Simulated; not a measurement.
Q: The mean radii <r> (bohr) of the occupied orbitals of an atom or ion are listed with their occupations. Method: scalar-relativistic Kohn-Sham, LDA (Slater exchange, VWN5 correlation), spin-polarised, spherical densities, finite nucleus; Fermi nuclear charge, rms radius of each element as measured or else 0.836 A^(1/3) + 0.57 fm; computed with a radial shooting solver on a logarithmic mesh with Libxc functionals.

| orbital | occ. | <r> |
|---|---|---|
| 1s down | 1 | 0.01411 |
| 1s up | 1 | 0.01411 |
| 2s up | 1 | 0.05927 |
| 2s down | 1 | 0.05927 |
| 2p up | 3 | 0.05488 |
| 2p down | 3 | 0.05488 |
| 3s up | 1 | 0.1529 |
| 3s down | 1 | 0.1529 |
| 3p up | 3 | 0.1566 |
| 3p down | 3 | 0.1566 |
| 3d up | 5 | 0.1422 |
| 3d down | 5 | 0.1422 |
| 4s up | 1 | 0.3321 |
| 4s down | 1 | 0.3321 |
| 4p up | 3 | 0.3567 |
| 4p down | 3 | 0.3567 |
| 4d up | 5 | 0.3709 |
| 4d down | 5 | 0.3709 |
| 4f up | 7 | 0.3703 |
| 4f down | 7 | 0.3703 |
| 5s up | 1 | 0.6976 |
| 5s down | 1 | 0.6974 |
| 5p up | 3 | 0.7858 |
| 5p down | 3 | 0.7854 |
| 5d up | 5 | 0.9330 |
| 5d down | 5 | 0.9320 |
| 6s up | 1 | 1.549 |
| 6s down | 1 | 1.546 |
| 6p up | 3 | 1.898 |
| 6p down | 3 | 1.894 |
| 6d up | 1 | 2.846 |
| 5f up | 1 | 1.653 |

Name the element and its charge. Open shells, if any, are filled with parallel spins first.

A: Z = 90, thorium, charge +2: Th2+ in [Rn] 5f1 6d1. The 1s radius gives Z: for a bare nucleus <r> = (2 gamma + 1)/(2Z) with gamma = sqrt(1 - (Z/c)^2), 0.01393 bohr for Z = 90, and screening makes it slightly larger (0.01411 here). The occupations add up to 88, and the charge is Z minus that.

The run behind this took 0.44 s (wall time) on one thread (processor not recorded).
